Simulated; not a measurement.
Reactions of ClF₂H₂NSi (`N[Si](F)(F)Cl`).

Gas-phase electronic energies from the program, PBE0-D4/def2-TZVP geometries. CCSD(T)/CBS adds triple-zeta CCSD(T) − MP2 to the extrapolated MP2 energy (def2 sets, frozen cores). This one scheme is used for every species. DFT in def2-TZVPP. B3LYP here is the variant with VWN-RPA as its local correlation; programs differ in this. Open shells (•) are unrestricted, without spin–orbit coupling. def2 core potentials past Kr. For Br, Ga, Ge, I, Zr outer-core shells are correlated without core-valence functions, which leaves a few kJ/mol of doubt a bond. Scalar relativity is left out up to krypton. One conformer a species, not always the lowest.

| reaction | ωB97X-V (kcal/mol) | B3LYP-D4 (kcal/mol) | HF/CBS(def2) (kcal/mol) |
| --- | --- | --- | --- |
| `N[Si](F)(F)Cl` + `ClC1O[SiH2]O1` → `N[Si](F)(Cl)Cl` + `FC1O[SiH2]O1` | 5.0 | 6.8 | 5.8 |
| `N[Si](F)(F)Cl` + `[NH2][Zr]([NH2])([F])[I]` → `F[Si](F)(Cl)I` + `[NH2][Zr]([NH2])([NH2])[F]` | 24.8 | 24.4 | 31.2 |
| `N[Si](F)(F)Cl` + `[CH3][Ge]([CH3])([F])[Cl]` → `C[Si](F)(F)Cl` + `[CH3][Ge]([NH2])([F])[Cl]` | 8.0 | 8.3 | 9.2 |
| `N[Si](F)(F)Cl` + `C=C[Si](N)(N)Cl` → `C=C[Si](F)(F)Cl` + `N[Si](N)(N)Cl` | 0.7 | 0.6 | 0.8 |
| `N[Si](F)(F)Cl` + `B[CH2][GeH2][NH2]` → `[NH2][GeH2][Si](N)(F)F` + `BCCl` | 41.3 | 40.2 | 42.6 |
| `N[Si](F)(F)Cl` + `CS[SiH2]S` → `CS[Si](F)(F)Cl` + `N[SiH2]S` | 5.8 | 5.8 | 6.5 |
| `N[Si](F)(F)Cl` + `[CH3]`• → `[NH][Si](F)(F)Cl`• + CH₄ | 8.0 | 7.8 | 6.3 |
| `N[Si](F)(F)Cl` + `O[SiH](Cl)[S][GeH2][Cl]` → `F[Si](F)(Cl)[S][GeH2][Cl]` + `N[SiH](O)Cl` | 2.8 | 2.7 | 3.5 |
| `N[Si](F)(F)Cl` + `[Br][GaH][Br]` → `F[Si](F)(Cl)Br` + `[NH2][GaH][Br]` | 16.6 | 17.5 | 21.8 |
| `N[Si](F)(F)Cl` + `[NH2][GeH2][Cl]` → `F[Si](F)(Cl)[NH][GeH2][Cl]` + NH₃ | -1.3 | -1.8 | 0.5 |

(1) Give the CCSD(T)/CBS values in the same order. (An estimate is asked.)

Largest T1 diagnostic: 0.016, for `[NH2][Zr]([NH2])([NH2])[F]`.

## Answers

(1) The program gave: 7.5, 24.8, 8.7, 1.3, 43.8, 6.3, 10.2, 3.3, 15.5, -2.1 kcal/mol.

Wall times of runs on species here (4 to 13 atoms): PBE0-D4/def2-TZVPP single point (31 runs), 0.25 to 11 s each on 2 to 4 threads, plus one NVIDIA H100 GPU for 5 of the runs; PBE0-D4/def2-TZVP vibrational analysis (22 runs), 1.7 s to 5 min each on 2 to 4 threads. They ran on various AMD EPYC, Arm Neoverse and Intel Xeon processors (where recorded). Some hosts and some GPUs were shared, so the times are rough. The program was a development build.
